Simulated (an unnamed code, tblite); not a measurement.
Cost and result up the ladder for Au(pzH)F (C₃H₄AuFN₂) (11 atoms). Total charge 0; singlet. Geometry: PBE-D4/def2-SVP.

```xyz
11

Au   -1.437   -1.282   -1.763
N    -0.304   -0.361   -0.391
C     0.615   -0.847    0.468
C     1.155    0.200    1.245
C     0.507    1.353    0.807
N    -0.355    0.971   -0.170
H     0.835   -1.920    0.475
H     1.918    0.125    2.025
H     0.592    2.401    1.112
H    -0.999    1.537   -0.724
F    -2.526   -2.176   -3.085
```

The unnamed code on 4 threads of Intel Xeon on a shared host. Times are rough, summed over both states, and most runs start from the orbitals of an earlier one. PBE0-D4/def2-TZVP serves as the yardstick here, not as an exact answer. The other state is a triplet.

In the def2 sets Au takes a core potential; there is no spin–orbit coupling. The xTB rows come from tblite.

xTB has no spin-polarisation term.

| level | functions | wall time | vertical triplet (eV) | difference from PBE0-D4/def2-TZVP (eV) |
| --- | --- | --- | --- | --- |
| GFN2-xTB | 37 | – | 4.09 | -0.04 |
| GFN1-xTB | 41 | – | 3.59 | -0.54 |
| PBE-D4/def2-TZVP | 250 | 15 s | 4.03 | -0.10 |
| r2SCAN-D4/def2-TZVP | 250 | 28 s | 3.96 | -0.17 |
| PBE0-D4/def2-TZVP (with forces) | 250 | 34 s | 4.13 | 0.00 |
